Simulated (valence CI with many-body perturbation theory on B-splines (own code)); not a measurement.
# E1 transitions of Cn XCIX

Computed by configuration interaction combined with many-body perturbation theory (CI+MBPT): four valence electrons over a frozen Dirac-Fock core [Ne], a basis of 11 s, 11 p, 9 d, 7 f, 5 g, 2 h, 1 i functions for each j, with the one-electron correlation potential Σ1 (screened to all orders), the two-electron term Σ2, the three-electron term Σ3, Breit, model QED; selected single and double excitations, second order for the rest (own B-spline code, finite nucleus).

No measured spectrum was set against this ion. As an estimate, large intervals hold to a few tenths of a per cent, small ones and those within an open d or f shell to about a per cent. The start configuration was taken from a lighter ion of the sequence.

Lines 101 to 150 of 260 in falling wavelength, among levels below 7523.1 eV, chosen from the strongest by gf and those to the six lowest levels. Wavelengths and rates use the calculated energies. Electric multipoles are in the length gauge, E1 and E2 with the static RPA response of the core. Weak lines are less certain than strong ones. Lines between different terms over intervals too small for the method are left out, as are lines whose strength nearly cancels. The highest levels of a list are the least certain.

Levels are named by their leading jj configuration (3d3/2^4 stands for four electrons in 3d with j = 3/2), which in mixed levels can hold well under half, so a name can repeat and another be missing. Letters in brackets count levels of one name in rising energy.

```
λ vac (Å)                           Upper                   Lower   A (s⁻¹)  S (a.u.)
    3.780      (3s 3p1/2 3p3/2^2) J=2 [a]  (3s^2 3p1/2 3p3/2) J=2  3.15e+11  4.21e-05
    3.779  (3s 3p1/2 3p3/2 3d3/2) J=2 [a]  (3s 3p1/2^2 3p3/2) J=1  2.42e+12  3.22e-04
    3.777  (3s 3p1/2 3p3/2 3d5/2) J=2 [a]  (3s^2 3p1/2 3d5/2) J=2  1.71e+13  2.27e-03
    3.773  (3s 3p1/2 3p3/2 3d3/2) J=1 [a]  (3s^2 3p1/2 3d3/2) J=2  1.79e+12  1.43e-04
    3.769      (3s 3p1/2 3p3/2 3d3/2) J=0  (3s 3p1/2^2 3p3/2) J=1  1.12e+12  2.96e-05
    3.766      (3s 3p1/2 3p3/2^2) J=2 [a]  (3s^2 3p1/2 3p3/2) J=1  3.03e+13  4.00e-03
    3.766  (3s 3p1/2 3p3/2 3d3/2) J=1 [a]  (3s 3p1/2^2 3p3/2) J=1  6.66e+09  5.27e-07
    3.763  (3s 3p1/2 3p3/2 3d3/2) J=2 [c]  (3s^2 3p1/2 3d3/2) J=1  1.83e+13  2.41e-03
    3.762  (3s 3p1/2 3p3/2 3d3/2) J=3 [a]  (3s^2 3p1/2 3d3/2) J=2  2.26e+12  4.15e-04
    3.751      (3s 3p1/2 3d3/2^2) J=2 [a]  (3s 3p1/2^2 3d3/2) J=2  5.29e+12  6.89e-04
    3.746  (3s 3p1/2 3p3/2 3d5/2) J=3 [b]  (3s^2 3p1/2 3d5/2) J=3  1.59e+13  2.88e-03
    3.742          (3s 3p1/2 3p3/2^2) J=3  (3s^2 3p1/2 3p3/2) J=2  2.14e+13  3.87e-03
    3.738  (3s 3p1/2 3p3/2 3d3/2) J=2 [a]  (3s 3p1/2^2 3p3/2) J=2  2.32e+11  2.99e-05
    3.736  (3s 3p1/2 3p3/2 3d5/2) J=4 [b]  (3s^2 3p1/2 3d5/2) J=3  1.02e+13  2.37e-03
    3.728  (3s 3p1/2 3p3/2 3d5/2) J=2 [b]  (3s^2 3p1/2 3d5/2) J=3  2.00e+13  2.56e-03
    3.726  (3s 3p1/2 3p3/2 3d3/2) J=1 [a]  (3s 3p1/2^2 3p3/2) J=2  2.42e+12  1.85e-04
    3.725           (3p1/2^2 3p3/2^2) J=2  (3s^2 3p1/2 3d3/2) J=2  2.44e+12  3.11e-04
    3.724  (3s 3p1/2 3p3/2 3d3/2) J=2 [d]  (3s^2 3p1/2 3d3/2) J=1  6.42e+13  8.18e-03
    3.719  (3s 3p1/2 3p3/2 3d5/2) J=3 [c]  (3s^2 3p1/2 3d5/2) J=3  6.11e+12  1.09e-03
    3.718           (3p1/2^2 3p3/2^2) J=2  (3s 3p1/2^2 3p3/2) J=1  3.70e+13  4.70e-03
    3.716  (3s 3p1/2 3p3/2 3d5/2) J=4 [c]  (3s^2 3p1/2 3d5/2) J=3  4.77e+13  1.09e-02
    3.715  (3s 3p1/2 3p3/2 3d3/2) J=3 [a]  (3s 3p1/2^2 3p3/2) J=2  2.73e+12  4.84e-04
    3.714  (3s 3p1/2 3p3/2 3d3/2) J=1 [d]  (3s^2 3p1/2 3d3/2) J=1  2.48e+13  1.88e-03
    3.714          (3s 3p1/2 3p3/2^2) J=0  (3s^2 3p1/2 3p3/2) J=1  3.10e+13  7.84e-04
    3.713  (3s 3p1/2 3p3/2 3d5/2) J=3 [c]  (3s^2 3p1/2 3d5/2) J=2  7.85e+13  1.39e-02
    3.707          (3s^2 3d3/2^2) J=0 [a]  (3s^2 3p1/2 3d3/2) J=1  5.12e+13  1.29e-03
    3.707          (3s 3p1/2 3d3/2^2) J=3  (3s 3p1/2^2 3d3/2) J=2  2.68e+12  4.71e-04
    3.705  (3s 3p1/2 3p3/2 3d3/2) J=2 [b]  (3s^2 3p1/2 3d3/2) J=2  4.48e+13  5.62e-03
    3.705      (3s 3p1/2 3p3/2^2) J=2 [b]  (3s^2 3p1/2 3p3/2) J=2  5.70e+13  7.15e-03
    3.705  (3s 3p1/2 3p3/2 3d5/2) J=1 [b]  (3s^2 3p1/2 3d5/2) J=2  3.77e+13  2.84e-03
    3.702          (3s 3p1/2^2 3p3/2) J=1      (3s^2 3p1/2^2) J=0  2.51e+13  1.89e-03
    3.698      (3s 3p1/2 3p3/2^2) J=1 [a]  (3s^2 3p1/2 3p3/2) J=2  1.22e+11  9.15e-06
    3.698  (3s 3p1/2 3p3/2 3d3/2) J=2 [b]  (3s 3p1/2^2 3p3/2) J=1  9.91e+12  1.24e-03
    3.694       (3p1/2^2 3p3/2 3d3/2) J=1  (3s 3p1/2^2 3d3/2) J=2  1.79e+13  1.33e-03
    3.691      (3s 3p1/2 3p3/2^2) J=2 [b]  (3s^2 3p1/2 3p3/2) J=1  8.97e+12  1.11e-03
    3.688       (3p1/2^2 3p3/2 3d3/2) J=2  (3s 3p1/2^2 3d3/2) J=1  6.49e+13  8.03e-03
    3.687           (3p1/2^2 3p3/2^2) J=0  (3s 3p1/2^2 3p3/2) J=1  5.09e+13  1.26e-03
    3.685  (3s 3p1/2 3p3/2 3d5/2) J=3 [d]  (3s^2 3p1/2 3d5/2) J=3  4.98e+13  8.61e-03
    3.685  (3s 3p1/2 3p3/2 3d3/2) J=3 [b]  (3s^2 3p1/2 3d3/2) J=2  8.02e+13  1.39e-02
    3.684      (3s 3p1/2 3p3/2^2) J=1 [a]  (3s^2 3p1/2 3p3/2) J=1  4.42e+13  3.27e-03
    3.683  (3s 3p1/2 3p3/2 3d5/2) J=2 [c]  (3s^2 3p1/2 3d5/2) J=2  1.60e+13  1.97e-03
    3.680  (3s 3p1/2 3p3/2 3d5/2) J=3 [d]  (3s^2 3p1/2 3d5/2) J=2  6.50e+13  1.12e-02
    3.679       (3p1/2^2 3p3/2 3d3/2) J=1  (3s 3p1/2^2 3d3/2) J=1  1.85e+13  1.37e-03
    3.679  (3s 3p1/2 3p3/2 3d5/2) J=1 [c]  (3s^2 3p1/2 3d5/2) J=2  1.04e+13  7.65e-04
    3.679           (3p1/2^2 3p3/2^2) J=2  (3s 3p1/2^2 3p3/2) J=2  5.52e+12  6.78e-04
    3.674  (3s 3p1/2 3p3/2 3d3/2) J=1 [b]  (3s^2 3p1/2 3d3/2) J=2  9.24e+13  6.78e-03
    3.672       (3p1/2^2 3p3/2 3d3/2) J=3  (3s 3p1/2^2 3d3/2) J=2  1.71e+14  2.93e-02
    3.671  (3s 3p1/2 3p3/2 3d3/2) J=3 [c]  (3s^2 3p1/2 3d3/2) J=2  1.04e+14  1.77e-02
    3.669      (3s 3p1/2 3p3/2^2) J=1 [b]  (3s^2 3p1/2 3p3/2) J=2  1.73e+14  1.26e-02
    3.668  (3s 3p1/2 3p3/2 3d3/2) J=1 [c]  (3s^2 3p1/2 3d3/2) J=2  1.02e+14  7.48e-03
```

The calculation behind this needed 3.1 min of wall time on one thread of Arm Neoverse V2. The host was shared with other jobs, which can slow a run.
